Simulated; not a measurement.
# Nudged elastic band run: H$_{8}$SW

Input file:

```yaml
crystal:
  periodic: [false, false, false]
  atoms:
    - { symbol: W, position_ang: [-0.759322, -0.646823, 0.17363] }
    - { symbol: H, position_ang: [-0.226399, 0.081046, 1.623153] }
    - { symbol: H, position_ang: [0.77232, -0.052675, 0.007546] }
    - { symbol: H, position_ang: [-0.562236, 0.985595, 0.002351] }
    - { symbol: H, position_ang: [-2.055275, 0.058797, -0.680108] }
    - { symbol: H, position_ang: [0.272939, -1.728384, -0.643577] }
    - { symbol: H, position_ang: [-0.285991, -0.047897, -1.292494] }
    - { symbol: S, position_ang: [2.886285, 1.461177, 1.363676] }
    - { symbol: H, position_ang: [3.554915, 2.119589, 2.338561] }
    - { symbol: H, position_ang: [1.700666, 1.605674, 1.992961] }
basis:
  gaussian: { orbitals: def2-SVP }
hamiltonian:
  xc: b3lyp
  dispersion: d4
neb:
  order_check: false
  images: 7
  f_tol: 0.05
  max_iterations: 60
  final_atoms:
    - { symbol: W, position_ang: [0.41860185, 0.26471095, -0.3951734] }
    - { symbol: H, position_ang: [-0.53309224, -0.06916186, 2.66531557] }
    - { symbol: H, position_ang: [1.49487701, -0.5842063, 0.56372052] }
    - { symbol: H, position_ang: [-0.43010241, 1.59946891, 0.16281996] }
    - { symbol: H, position_ang: [-1.21568525, 0.0586646, 0.00020331] }
    - { symbol: H, position_ang: [-0.10493899, -1.24951696, 0.18308907] }
    - { symbol: H, position_ang: [0.74524349, 0.24435774, -2.08833698] }
    - { symbol: S, position_ang: [1.89071327, 1.8848519, 0.46153368] }
    - { symbol: H, position_ang: [3.052846, 1.19520452, 0.61398435] }
    - { symbol: H, position_ang: [-0.02056073, 0.49172551, 2.71854293] }
  initial_path:
    images:
      - { positions_ang: [[-0.759322, -0.646823, 0.17363], [-0.226399, 0.081046, 1.623153], [0.77232, -0.052675, 0.007546], [-0.562236, 0.985595, 0.002351], [-2.055275, 0.058797, -0.680108], [0.272939, -1.728384, -0.643577], [-0.285991, -0.047897, -1.292494], [2.886285, 1.461177, 1.363676], [3.554915, 2.119589, 2.338561], [1.700666, 1.605674, 1.992961]] }
      - { positions_ang: [[-0.57012438, -0.48572306, 0.1313932], [-0.17081045, 0.06703519, 1.73598989], [1.00859468, -0.04336303, 0.00718765], [-0.41905445, 1.16854041, -0.00276069], [-1.97207669, 0.04674292, -0.50926775], [0.20081594, -1.72684377, -0.47581741], [-0.21481178, -0.04222574, -1.39816194], [2.61431057, 1.56021019, 1.23254018], [3.36762782, 1.89755757, 2.14970242], [1.45343075, 1.39416832, 2.01489345]] }
      - { positions_ang: [[-0.38092676, -0.32462311, 0.0891564], [-0.1152219, 0.05302437, 1.84882677], [1.24486936, -0.03405107, 0.00682929], [-0.27587291, 1.35148582, -0.00787238], [-1.88887839, 0.03468885, -0.33842749], [0.12869288, -1.72530354, -0.30805782], [-0.14363256, -0.03655448, -1.50382988], [2.34233613, 1.65924338, 1.10140437], [3.18034064, 1.67552614, 1.96084384], [1.2061955, 1.18266264, 2.0368259]] }
      - { positions_ang: [[-0.19172915, -0.16352317, 0.0469196], [-0.05963335, 0.03901356, 1.96166366], [1.48114404, -0.0247391, 0.00647094], [-0.13269136, 1.53443123, -0.01298407], [-1.80568008, 0.02263477, -0.16758724], [0.05656982, -1.72376331, -0.14029823], [-0.07245334, -0.03088321, -1.60949783], [2.0703617, 1.75827657, 0.97026855], [2.99305346, 1.45349471, 1.77198526], [0.95896026, 0.97115696, 2.05875836]] }
      - { positions_ang: [[-0.00253153, -0.00242322, 0.0046828], [-0.0040448, 0.02500275, 2.07450055], [1.71741872, -0.01542714, 0.00611258], [0.01049019, 1.71737664, -0.01809576], [-1.72248178, 0.01058069, 0.00325301], [-0.01555324, -1.72222309, 0.02746136], [-0.00127412, -0.02521195, -1.71516577], [1.79838727, 1.85730975, 0.83913274], [2.80576629, 1.23146328, 1.58312669], [0.71172501, 0.75965128, 2.08069081]] }
      - { positions_ang: [[0.10275182, 0.06436032, -0.09528125], [-0.13630666, 0.00146159, 2.22220431], [1.66178329, -0.15762193, 0.14551457], [-0.09965796, 1.68789971, 0.02713317], [-1.59578264, 0.02260167, 0.00249059], [-0.03789968, -1.60404655, 0.06636829], [0.18535528, 0.04218047, -1.80845857], [1.82146877, 1.86419529, 0.74473297], [2.86753622, 1.22239859, 1.3408411], [0.52865357, 0.69266984, 2.24015384]] }
      - { positions_ang: [[0.20803516, 0.13114386, -0.1952453], [-0.26856852, -0.02207956, 2.36990806], [1.60614787, -0.29981672, 0.28491655], [-0.20980611, 1.65842277, 0.0723621], [-1.46908351, 0.03462265, 0.00172816], [-0.06024612, -1.48587002, 0.10527522], [0.37198468, 0.1095729, -1.90175138], [1.84455027, 1.87108083, 0.65033321], [2.92930615, 1.2133339, 1.09855552], [0.34558214, 0.6256884, 2.39961687]] }
      - { positions_ang: [[0.3133185, 0.1979274, -0.29520935], [-0.40083038, -0.04562071, 2.51761182], [1.55051244, -0.44201151, 0.42431853], [-0.31995426, 1.62894584, 0.11759103], [-1.34238438, 0.04664362, 0.00096573], [-0.08259255, -1.36769349, 0.14418214], [0.55861408, 0.17696532, -1.99504418], [1.86763177, 1.87796636, 0.55593344], [2.99107607, 1.20426921, 0.85626993], [0.16251071, 0.55870695, 2.5590799]] }
      - { positions_ang: [[0.41860185, 0.26471095, -0.3951734], [-0.53309224, -0.06916186, 2.66531557], [1.49487701, -0.5842063, 0.56372052], [-0.43010241, 1.59946891, 0.16281996], [-1.21568525, 0.0586646, 0.00020331], [-0.10493899, -1.24951696, 0.18308907], [0.74524349, 0.24435774, -2.08833698], [1.89071327, 1.8848519, 0.46153368], [3.052846, 1.19520452, 0.61398435], [-0.02056073, 0.49172551, 2.71854293]] }
```

Launched with:

```bash
$ dft run input.yaml --threads 2 --pin off --max-ram 3072MiB --backend cpu --events-out ev --progress --plain --runs-dir out
```

Output, in part (warnings, iteration lines):

```
NEB end point (image 0): max|allowed force component| = 1.463e-2 eV/Å (the criterion of neb.relax_end_points is 1.000e-2)
NEB end point (image 8): max|allowed force component| = 9.830e-3 eV/Å (the criterion of neb.relax_end_points is 1.000e-2)
NEB iter   1: max|band force component| = 9.128e0 eV/Å  barrier→ = 6.2195 eV  barrier← = 7.5226 eV  Δτ_max = 0.2000 Å  (376 SCF iters)
NEB iter   2: max|band force component| = 4.166e0 eV/Å  barrier→ = 3.4413 eV  barrier← = 4.7444 eV  Δτ_max = 0.2000 Å  (288 SCF iters)
NEB iter   3: max|band force component| = 1.923e0 eV/Å  barrier→ = 1.7436 eV  barrier← = 3.0466 eV  Δτ_max = 0.1016 Å  (265 SCF iters)
NEB iter   4: max|band force component| = 1.540e0 eV/Å  barrier→ = 1.4303 eV  barrier← = 2.7334 eV  Δτ_max = 0.0985 Å  (251 SCF iters)
NEB iter   5: max|band force component| = 1.949e0 eV/Å  barrier→ = 1.1475 eV  barrier← = 2.4505 eV  Δτ_max = 0.0997 Å  (245 SCF iters)
NEB iter   6: max|band force component| = 1.802e0 eV/Å  barrier→ = 0.8297 eV  barrier← = 2.1327 eV  Δτ_max = 0.2000 Å  (242 SCF iters)
NEB iter   7: max|band force component| = 1.033e0 eV/Å  barrier→ = 0.5608 eV  barrier← = 1.8639 eV  Δτ_max = 0.1000 Å  (236 SCF iters)
NEB iter   8: max|band force component| = 9.679e-1 eV/Å  barrier→ = 0.4534 eV  barrier← = 1.7564 eV  Δτ_max = 0.2000 Å  (230 SCF iters)
NEB iter   9: max|band force component| = 1.272e0 eV/Å  barrier→ = 0.3339 eV  barrier← = 1.6370 eV  Δτ_max = 0.1021 Å  (241 SCF iters)
NEB iter  10: max|band force component| = 7.816e-1 eV/Å  barrier→ = 0.2344 eV  barrier← = 1.5374 eV  Δτ_max = 0.1004 Å  (225 SCF iters)
NEB iter  11: max|band force component| = 6.430e-1 eV/Å  barrier→ = 0.2134 eV  barrier← = 1.5164 eV  Δτ_max = 0.1004 Å  (223 SCF iters)
NEB iter  12: max|band force component| = 6.370e-1 eV/Å  barrier→ = 0.4590 eV  barrier← = 1.7620 eV  Δτ_max = 0.1033 Å  (228 SCF iters)
NEB iter  13: max|band force component| = 1.163e0 eV/Å  barrier→ = 0.5241 eV  barrier← = 1.8271 eV  Δτ_max = 0.0507 Å  (234 SCF iters)
NEB iter  14: max|band force component| = 1.569e0 eV/Å  barrier→ = 0.3759 eV  barrier← = 1.6790 eV  Δτ_max = 0.0501 Å  (229 SCF iters)
NEB iter  15: max|band force component| = 1.766e0 eV/Å  barrier→ = 0.2382 eV  barrier← = 1.5412 eV  Δτ_max = 0.1021 Å  (230 SCF iters)
NEB iter  16: max|band force component| = 1.403e0 eV/Å  barrier→ = 0.1086 eV  barrier← = 1.4116 eV  Δτ_max = 0.2000 Å  (229 SCF iters)
NEB iter  17: max|band force component| = 1.227e0 eV/Å  barrier→ = 0.3554 eV  barrier← = 1.6585 eV  Δτ_max = 0.1012 Å  (245 SCF iters)
NEB iter  18: max|band force component| = 1.018e0 eV/Å  barrier→ = 0.6555 eV  barrier← = 1.9586 eV  Δτ_max = 0.0504 Å  (231 SCF iters)
NEB iter  19: max|band force component| = 1.018e0 eV/Å  barrier→ = 0.7609 eV  barrier← = 2.0640 eV  Δτ_max = 0.0510 Å  (225 SCF iters)
NEB iter  20: max|band force component| = 1.123e0 eV/Å  barrier→ = 0.8038 eV  barrier← = 2.1068 eV  Δτ_max = 0.1025 Å  (223 SCF iters)
NEB iter  21: max|band force component| = 1.276e0 eV/Å  barrier→ = 0.7301 eV  barrier← = 2.0331 eV  Δτ_max = 0.2000 Å  (231 SCF iters)
NEB iter  22: max|band force component| = 1.245e0 eV/Å  barrier→ = 0.2471 eV  barrier← = 1.5501 eV  Δτ_max = 0.2000 Å  (242 SCF iters)
NEB iter  23: max|band force component| = 3.239e0 eV/Å  barrier→ = 0.0525 eV  barrier← = 1.3556 eV  Δτ_max = 0.0997 Å  (234 SCF iters)
NEB iter  24: max|band force component| = 1.577e0 eV/Å  barrier→ = 0.0011 eV  barrier← = 1.3041 eV  Δτ_max = 0.2000 Å  (223 SCF iters)
NEB iter  25: max|band force component| = 1.868e0 eV/Å  barrier→ = 0.0000 eV  barrier← = 1.3031 eV  Δτ_max = 0.2000 Å  (235 SCF iters)
NEB iter  26: max|band force component| = 1.895e0 eV/Å  barrier→ = 0.0022 eV  barrier← = 1.3053 eV  Δτ_max = 0.1999 Å  (239 SCF iters)
NEB iter  27: max|band force component| = 1.755e0 eV/Å  barrier→ = 0.5811 eV  barrier← = 1.8841 eV  Δτ_max = 0.1999 Å  (231 SCF iters)
NEB iter  28: max|band force component| = 1.779e0 eV/Å  barrier→ = 0.8892 eV  barrier← = 2.1922 eV  Δτ_max = 0.1988 Å  (240 SCF iters)
NEB iter  29: max|band force component| = 2.573e0 eV/Å  barrier→ = 0.9048 eV  barrier← = 2.2078 eV  Δτ_max = 0.1016 Å  (240 SCF iters)
NEB iter  30: max|band force component| = 1.959e0 eV/Å  barrier→ = 0.5256 eV  barrier← = 1.8287 eV  Δτ_max = 0.1995 Å  (235 SCF iters)
NEB iter  31: max|band force component| = 1.457e0 eV/Å  barrier→ = 0.0000 eV  barrier← = 1.3031 eV  Δτ_max = 0.2000 Å  (242 SCF iters)
NEB iter  32: max|band force component| = 1.437e0 eV/Å  barrier→ = 0.0560 eV  barrier← = 1.3590 eV  Δτ_max = 0.1008 Å  (233 SCF iters)
NEB iter  33: max|band force component| = 1.165e0 eV/Å  barrier→ = 0.0454 eV  barrier← = 1.3484 eV  Δτ_max = 0.1007 Å  (226 SCF iters)
NEB iter  34: max|band force component| = 1.191e0 eV/Å  barrier→ = 0.0000 eV  barrier← = 1.3031 eV  Δτ_max = 0.0501 Å  (222 SCF iters)
NEB iter  35: max|band force component| = 6.509e-1 eV/Å  barrier→ = 0.0000 eV  barrier← = 1.3031 eV  Δτ_max = 0.0503 Å  (221 SCF iters)
NEB iter  36: max|band force component| = 5.649e-1 eV/Å  barrier→ = 0.0000 eV  barrier← = 1.3031 eV  Δτ_max = 0.0502 Å  (221 SCF iters)
NEB iter  37: max|band force component| = 6.119e-1 eV/Å  barrier→ = 0.0000 eV  barrier← = 1.3031 eV  Δτ_max = 0.1005 Å  (216 SCF iters)
NEB iter  38: max|band force component| = 7.307e-1 eV/Å  barrier→ = 0.0000 eV  barrier← = 1.3031 eV  Δτ_max = 0.1994 Å  (217 SCF iters)
NEB iter  39: max|band force component| = 8.427e-1 eV/Å  barrier→ = 0.0000 eV  barrier← = 1.3031 eV  Δτ_max = 0.2000 Å  (225 SCF iters)
NEB iter  40: max|band force component| = 1.019e0 eV/Å  barrier→ = 0.0000 eV  barrier← = 1.3031 eV  Δτ_max = 0.0997 Å  (217 SCF iters)
NEB iter  41: max|band force component| = 8.864e-1 eV/Å  barrier→ = 0.0000 eV  barrier← = 1.3031 eV  Δτ_max = 0.1033 Å  (217 SCF iters)
NEB iter  42: max|band force component| = 6.855e-1 eV/Å  barrier→ = 0.0000 eV  barrier← = 1.3031 eV  Δτ_max = 0.1996 Å  (221 SCF iters)
NEB iter  43: max|band force component| = 6.359e-1 eV/Å  barrier→ = 0.0000 eV  barrier← = 1.3031 eV  Δτ_max = 0.2000 Å  (232 SCF iters)
NEB iter  44: max|band force component| = 1.883e0 eV/Å  barrier→ = 0.0580 eV  barrier← = 1.3611 eV  Δτ_max = 0.1008 Å  (241 SCF iters)
NEB iter  45: max|band force component| = 9.071e-1 eV/Å  barrier→ = 0.1288 eV  barrier← = 1.4319 eV  Δτ_max = 0.1018 Å  (218 SCF iters)
NEB iter  46: max|band force component| = 1.007e0 eV/Å  barrier→ = 0.2405 eV  barrier← = 1.5436 eV  Δτ_max = 0.0505 Å  (229 SCF iters)
NEB iter  47: max|band force component| = 1.329e0 eV/Å  barrier→ = 0.2795 eV  barrier← = 1.5825 eV  CI = image 4  Δτ_max = 0.1027 Å  (224 SCF iters)
NEB iter  48: max|band force component| = 1.185e0 eV/Å  barrier→ = 0.0549 eV  barrier← = 1.3579 eV  CI = image 4  Δτ_max = 0.1992 Å  (222 SCF iters)
NEB iter  49: max|band force component| = 8.450e-1 eV/Å  barrier→ = -0.0228 eV  barrier← = 1.2803 eV  CI = image 1  Δτ_max = 0.2000 Å  (223 SCF iters)
NEB iter  50: max|band force component| = 1.154e0 eV/Å  barrier→ = 0.2531 eV  barrier← = 1.5562 eV  CI = image 4  Δτ_max = 0.2000 Å  (222 SCF iters)
NEB iter  51: max|band force component| = 1.589e0 eV/Å  barrier→ = -0.0003 eV  barrier← = 1.3027 eV  CI = image 4  Δτ_max = 0.2000 Å  (227 SCF iters)
NEB iter  52: max|band force component| = 1.123e0 eV/Å  barrier→ = -0.0392 eV  barrier← = 1.2639 eV  CI = image 1  Δτ_max = 0.2000 Å  (226 SCF iters)
NEB iter  53: max|band force component| = 8.718e-1 eV/Å  barrier→ = -0.0548 eV  barrier← = 1.2483 eV  CI = image 1  Δτ_max = 0.2000 Å  (222 SCF iters)
NEB iter  54: max|band force component| = 6.961e-1 eV/Å  barrier→ = -0.0743 eV  barrier← = 1.2287 eV  CI = image 1  Δτ_max = 0.2000 Å  (237 SCF iters)
NEB iter  55: max|band force component| = 5.196e-1 eV/Å  barrier→ = -0.0462 eV  barrier← = 1.2569 eV  CI = image 1  Δτ_max = 0.1985 Å  (233 SCF iters)
NEB iter  56: max|band force component| = 6.033e-1 eV/Å  barrier→ = -0.0686 eV  barrier← = 1.2344 eV  CI = image 1  Δτ_max = 0.1027 Å  (225 SCF iters)
NEB iter  57: max|band force component| = 7.166e-1 eV/Å  barrier→ = -0.0650 eV  barrier← = 1.2381 eV  CI = image 1  Δτ_max = 0.0503 Å  (221 SCF iters)
NEB iter  58: max|band force component| = 4.373e-1 eV/Å  barrier→ = -0.0709 eV  barrier← = 1.2321 eV  CI = image 1  Δτ_max = 0.0501 Å  (221 SCF iters)
NEB iter  59: max|band force component| = 4.626e-1 eV/Å  barrier→ = -0.0761 eV  barrier← = 1.2270 eV  CI = image 1  Δτ_max = 0.0501 Å  (222 SCF iters)
NEB iter  60: max|band force component| = 4.677e-1 eV/Å  barrier→ = -0.0813 eV  barrier← = 1.2218 eV  CI = image 1  Δτ_max = 0.1004 Å  (218 SCF iters)
Error: NEB band did not converge after 60 iterations: max|band force component| = 4.68e-1 eV/Å (threshold 5.0e-2); raise `neb.max_iterations` in a new run, which can start from the last band evaluated (`neb.initial_path`, with `crystal.atoms` and `neb.final_atoms` set to its first and last images), …
```

It did not converge within its limit. The band didn't meet its force threshold, so its energies are provisional: the largest band force was still 0.47 eV/Å, and over the last iterations the top stayed at 0.00 eV. Neighbouring images lie up to 3.8 Å apart, so the band is torn or far too coarse. Inner images lie below an end point, which means an intermediate or an end that isn't the lowest structure nearby. The orbitals stay closed-shell, which can raise the energy where a bond breaks towards radicals; this wasn't checked here.

Final band (atoms are numbered from 1 in the order of the input):

```
image  path coordinate (Å)  energy (kJ/mol)  W1–H2 (Å)  S8–H10 (Å)  W1–S8 (Å)
    0                 0.00              0.0       1.71        1.35       4.38
    1                 3.84             -7.8       1.70        1.35       4.25
    2                 7.61            -81.0       1.70        1.35       3.07
    3                11.38           -122.0       1.71        1.36       2.75
    4                15.15            -86.2       1.72        1.36       2.71
    5                18.92           -181.3       2.25        3.33       2.33
    6                22.69           -148.4       3.63        4.08       2.33
    7                26.45           -110.4       2.20        3.27       2.42
    8                30.18           -125.7       3.22        3.27       2.35
```

Time of the run: 17 min on 2 threads of Arm Neoverse V1, on a shared host, peak memory 0.18 GiB.
